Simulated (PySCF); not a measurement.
F₂Mg, singlet, geometry from GFN2-xTB (such geometries of metal compounds can be far from the true shape).

Input for PySCF:
```python
from pyscf import gto, scf, solvent

mol = gto.Mole()
mol.atom = '''
    Mg    0.42349607    0.00261960   -0.06981186
    F    -0.45781640    1.14987996   -0.97478529
    F    -0.10684502   -1.15337276    1.06786777
'''
mol.basis = '6-31+g*'
mol.verbose = 4
mol.build()

mf = scf.RHF(mol)
mf = mf.PCM()
mf.with_solvent.method = 'IEF-PCM'
mf.with_solvent.eps = 32.613
mf.with_solvent.r_probe = 0.5
mf.kernel()
```

Q: What HOMO energy does HF/6-31+G*, IEF-PCM(methanol) run with PySCF give?

A: -15.19 eV

Q: What is the computed Mulliken (on the basis functions themselves) charges in atom order (HF/6-31+G*, IEF-PCM(methanol))?

A: Mg1 1.46, F2 -0.73, F3 -0.73

Q: Estimate the total energy that HF/6-31+G*, IEF-PCM(methanol) returns for this input.

A: -398.6209 Eh

Q: Give the nuclear repulsion energy at the level HF/6-31+G*, IEF-PCM(methanol).

A: 80.8170 Eh
